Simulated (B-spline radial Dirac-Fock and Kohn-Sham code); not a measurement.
## Form factor and incoherent scattering function of Au²⁺

System: Au²⁺, 1s2 2s2 2p6 3s2 3p6 3d10 4s2 4p6 4d10 4f14 5s2 5p6 5d9, inside a Watson sphere of charge -2 and radius 2 Å (a model of the Madelung potential; inside it an electron's potential energy is raised by 14.4 eV).

Input file task.json (cfg lists n, l and occupation; rrms is the nuclear radius in fm):

```json
{"items": [{
  "Z": 79,
  "q": 2,
  "cfg": [[1, 0, 2], [2, 0, 2], [2, 1, 6], [3, 0, 2], [3, 1, 6], [3, 2, 10], [4, 0, 2], [4, 1, 6], [4, 2, 10], [4, 3, 14], [5, 0, 2], [5, 1, 6], [5, 2, 9]],
  "A": 197,
  "rrms": 5.4371,
  "watson": [-2, 2.0],
  "do": ["scatter"],
  "s": [0.0, 0.06, 0.08, 0.09, 0.12, 0.15, 0.18, 0.23, 0.28, 0.35, 0.43, 0.54, 0.67, 0.84, 1.05, 1.3, 1.62, 2.02, 2.51, 3.13, 3.9, 4.86, 6.05],
  "pz": [0, 0.1, 0.2, 0.3, 0.4, 0.5, 0.6, 0.8, 1.0, 1.2, 1.4, 1.6, 1.8, 2.0, 2.5, 3.0, 4.0, 5.0, 7.0, 10.0, 15.0, 20.0, 30.0, 40.0, 60.0, 100.0],
  "hv_scatter": [2000, 5000, 8047.8, 17479.3, 20000, 30000, 500000, 1000000]
}]}
```

Run with: `python xray_run.py task.json out`

The computed values come from an atomic code on a B-spline grid: Dirac-Fock densities. f₀ is the Fourier transform of the spherical electron density, S the Waller-Hartree incoherent function, and s = sin θ/λ. The electron scattering factor follows from the Mott-Bethe formula f_e = 0.023934 Å⁻¹·(Z − f₀)/s².

```
s (Å⁻¹)      f₀       S  f_e (Å)
      0  77.000   0.000        –
   0.06  75.915   1.148   20.507
   0.08  75.107   1.954   14.560
   0.09  74.630   2.410   12.914
   0.12  72.948   3.918   10.060
   0.15  70.964   5.521    8.548
   0.18  68.777   7.115    7.552
   0.23  64.908   9.641    6.376
   0.28  61.029  12.010    5.486
   0.35  55.932  15.202    4.507
   0.43  50.806  18.762    3.650
   0.54  44.933  23.355    2.796
   0.67  39.296  28.024    2.117
   0.84  33.257  32.873    1.552
   1.05  27.224  37.664    1.124
    1.3  21.891  42.508    0.809
   1.62  17.617  47.829    0.560
   2.02  14.654  53.300    0.377
   2.51  12.119  58.189    0.254
   3.13   9.269  62.282    0.170
    3.9   6.721  65.685    0.114
   4.86   5.150  68.597    0.075
   6.05   4.210  71.018    0.049
```

f₀ starts at the number of electrons, 77, and has fallen to half at s ≈ 0.69 Å⁻¹. The sum of ⟨r²⟩ over the electrons is 41.87 bohr². For an ion f_e diverges as s goes to zero, because of the net charge.
